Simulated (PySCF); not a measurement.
## How methods differ on the ionisation energy of Rn²⁺

Rn²⁺ [Xe] 4f14 5d10 6s2 6p4 (3P) → Rn³⁺ [Xe] 4f14 5d10 6s2 6p3 (4S), as a difference of total energies. All numbers are calculated (PySCF 2.14, the spin-free X2C one-electron Hamiltonian (Gaussian nucleus), in x2c-TZVPPall with one added diffuse shell each of s, p, d, f type (12s8p7d4f, 99 functions)). Correlated levels: valence: [Xe] 4f14 5d10 frozen. The calculations carry no spin-orbit coupling.

| method | ionisation energy (eV) |
| --- | --- |
| UHF | 27.549 |
| MP2 (valence) | 28.164 |
| SCS-MP2 (valence) | 28.228 |
| CCSD (valence) | 28.296 |
| CCSD(T) (valence) | 28.316 |

**Question.** How much does correlation contribute at CCSD(T) (valence)?

**Answer.** 28.316 − (27.549) = 0.767 eV, measured against UHF.

Spin-orbit coupling is strong in these open shells (close to jj coupling). The scalar numbers leave it out and a first-order estimate fails, so it can dominate the gap to the real levels.

Errors of the correlated levels include the incompleteness of this basis and the frozen core.

For comparison: 29.4 ± 1 eV (semi-empirical (NIST evaluation); NIST Atomic Spectra Database, ionization energies).
